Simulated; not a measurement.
Input (RPA@PBE/cc-pV(Q+d)Z):
A basis named .json is the Basis Set Exchange file of that set.

Input:
```yaml
crystal:
  periodic: [false, false, false]
  atoms:
    - {symbol: Cl, position_ang: [1.67396132, 0.34604040, -0.06080254]}
    - {symbol: C, position_ang: [0.60093478, -0.99847587, -0.02298582]}
    - {symbol: C, position_ang: [-0.72031732, -0.91602633, 0.02537229]}
    - {symbol: Cl, position_ang: [-1.61799549, 0.55146701, 0.05968378]}
    - {symbol: H, position_ang: [1.09109596, -1.96072980, -0.04188706]}
    - {symbol: H, position_ang: [-1.32621992, -1.80988304, 0.04658721]}
basis:
  gaussian:
    orbitals: cc-pV_Q+d_Z.json
hamiltonian:
  xc: pbe
magnetization: {spin_polarized: false}
correlation: {method: rpa, electrons: outside_noble_gas}
```

End of the output:

```
integrals: 1.04 GiB planned
1787 factors; integrals over basis functions are off by at most 6.0e-4 eV
mean field: 2.37 GiB planned
mean field evaluation 1: about -27130.0080 eV, gradient 6.8e1 eV
mean field evaluation 2: about -27130.0088 eV, gradient 6.8e1 eV
mean field evaluation 4: about -27140.3399 eV, gradient 1.0e1 eV
mean field evaluation 8: about -27140.5380 eV, gradient 3.8e-1 eV
mean field evaluation 16: about -27140.5383 eV, gradient 8.5e-5 eV
mean field -27140.53830192 eV, -997.3963860781 hartree, gradient 1.3e-6 eV, S^2 0.000000; 0 other end points of the search recorded, 0 dependent functions left out
12 core orbitals not correlated
reference -27099.98053701 eV, -995.9059157087 hartree; 12, 12 occupied and 274, 274 virtual orbitals, 1787 factors
Total energy: -27133.93926193 eV, -997.1538758312 hartree
```
